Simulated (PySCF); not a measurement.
Identify the unknown among the candidates.

All candidates are C5H8F2O.

| technique | computed result |
| --- | --- |
| UV, first state | lowest singlet excitation: 6.67 eV (186 nm, f = 0.102) [TDDFT CAM-B3LYP/def2-SVPD] |
| Dipole | 2.13 D [CAM-B3LYP/def2-SVPD] |
| Rotational structure | rotational constants A, B, C: 5.603, 0.829, 0.752 GHz [GFN2-xTB] |
| Polarisability | 68.7 au [CAM-B3LYP/def2-SVPD] |
| UV, strongest line | among the 8 lowest singlet transitions: S3 at 7.40 eV (168 nm, f = 0.241) [TDDFT CAM-B3LYP/def2-SVPD] |
| Triplet | lowest triplet excitation (Tamm–Dancoff): 4.23 eV [TDA CAM-B3LYP/def2-SVPD] |

The electronic properties come from PySCF, for the isolated species, density fitting. Levels stand in brackets. Geometry: GFN2-xTB, one conformer, isolated molecule.

Question: Which candidate is it?
A. `FCO[C@@H]1CC[C@H]1F`
B. `C=C[C@H](OC)C(F)F`
C. `COC/C=C\C(F)F`

Answer: C. It is `COC/C=C\C(F)F`. Numbering: `[CH3:1][O:2][CH2:3]/[CH:4]=[CH:5]\[CH:6]([F:7])[F:8]`. Its formula, C5H8F2O, gives 1 degree of unsaturation: 0 rings and 1 π bond in the structure found. The optimised geometry has point group C1 and is an asymmetric top.

The others, at the same levels:
- `C=C[C@H](OC)C(F)F` fails: its computed lowest singlet excitation is 7.36 eV (168 nm, f = 0.151) (against 6.67 eV), lowest triplet excitation (Tamm–Dancoff) is 4.52 eV (against 4.23 eV) and strongest line among the 8 lowest singlet transitions is S3 at 7.72 eV (161 nm, f = 0.240) (against S3 at 7.40 eV).
- `FCO[C@@H]1CC[C@H]1F` fails: its computed lowest singlet excitation is 8.04 eV (154 nm, f = 0.007) (against 6.67 eV), lowest triplet excitation (Tamm–Dancoff) is 7.78 eV (against 4.23 eV) and strongest line among the 8 lowest singlet transitions is S3 at 8.48 eV (146 nm, f = 0.037) (against S3 at 7.40 eV).

Each candidate is one conformer, not necessarily the lowest. Dipoles, sizes and rotational constants follow the conformer. The torsions of the flexible species, by atom-mapped SMILES:
- `[CH3:1][O:2][CH2:3]/[CH:4]=[CH:5]\[CH:6]([F:7])[F:8]`: C1–O2–C3–C4 -178°, O2–C3–C4–C5 -164°, C4–C5–C6–F7 -55°
- `[CH2:1]=[CH:2][C@H:3]([O:4][CH3:5])[CH:6]([F:7])[F:8]`: C1–C2–C3–O4 0°, C2–C3–O4–C5 160°, C2–C3–C6–F7 -163°
- `[F:1][CH2:2][O:3][C@@H:4]1[CH2:5][CH2:6][C@H:7]1[F:8]`: F1–C2–O3–C4 72°, C2–O3–C4–C5 -178°

Run times: 3 timed runs behind this (TDDFT CAM-B3LYP/def2-SVPD; inputs of 16 atoms) took 26 s to 2.6 min of wall time each, on one thread of various AMD EPYC, Arm Neoverse and Intel Xeon processors. The hosts were shared, so the times are rough.
